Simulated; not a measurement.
`[GeH3][GeH2][GeH2][GeH2][GeH2][GeH3]` + ethanol → `CC[O][GeH3]` + `[GeH3][GeH2][GeH2][GeH2][GeH3]`  (cleavage of the Ge–Ge bond)

Calculated with an electronic-structure code (gas phase, PBE0-D4/def2-TZVP geometries, no zero-point term in ΔE). CBS: MP2 limit from def2 TZ/QZ plus the TZ coupled-cluster correction, frozen cores. Functionals use def2-TZVPP. B3LYP here is the variant with VWN-RPA as its local correlation; programs differ in this. For Ge outer-core shells are correlated without core-valence functions, which leaves a few kJ/mol of doubt a bond. Scalar relativity is left out up to krypton. Each species was taken in one conformer, which may not be the lowest.

Is it downhill or uphill in electronic energy at CCSD(T)/CBS, and by how much? (Best estimate.)

The program gave: Uphill: ΔE = +19.5 kJ/mol.

What do these levels give: B3LYP-D4, r2SCANh-D4, ωB97X-V, PBE-QIDH, BLYP, B3LYP, LC-ωPBE, MP2/def2-SVP, CCSD/def2-TZVPP, HF/def2-QZVPP, SCS-MP2/def2-QZVPP, HF/CBS(def2)? (An estimate is asked.)

Computed: B3LYP-D4 18.2, r2SCANh-D4 19.2, ωB97X-V 12.5, PBE-QIDH 19.2, BLYP 7.7, B3LYP 9.1, LC-ωPBE 13.2, MP2/def2-SVP 5.7, CCSD/def2-TZVPP 14.9, HF/def2-QZVPP -10.5, SCS-MP2/def2-QZVPP 8.6, HF/CBS(def2) -10.8 kJ/mol.

Largest T1 diagnostic among the species: 0.012.

At CCSD(T), def2-SVP lies −13.2 kJ/mol from the extrapolated value and def2-TZVPP −2.7 kJ/mol. The D4 term adds +9.1 kJ/mol with B3LYP and +5.6 kJ/mol with PBE0; it sums over pairs of atoms, weighted by their polarisabilities, and B3LYP, whose exchange is more repulsive, gets the larger term. In def2-TZVPP, CCSD(T) changes the Hartree–Fock value by +24.7 kJ/mol (the triples alone add +1.9 kJ/mol) and MP2 changes it by +24.9 kJ/mol.

Wall times of runs on species here (9 to 20 atoms): PBE0-D4/def2-TZVPP single point (4 runs), 2.2 to 3.3 s each on 2 to 11 threads, plus one NVIDIA H100 GPU for 2 of the runs; PBE0-D4/def2-TZVP vibrational analysis (2 runs), 63 s to 2.9 min each on 2 to 4 threads. The processor was Arm Neoverse V1 (where recorded). Some hosts and some GPUs were shared, and the program was a development build.
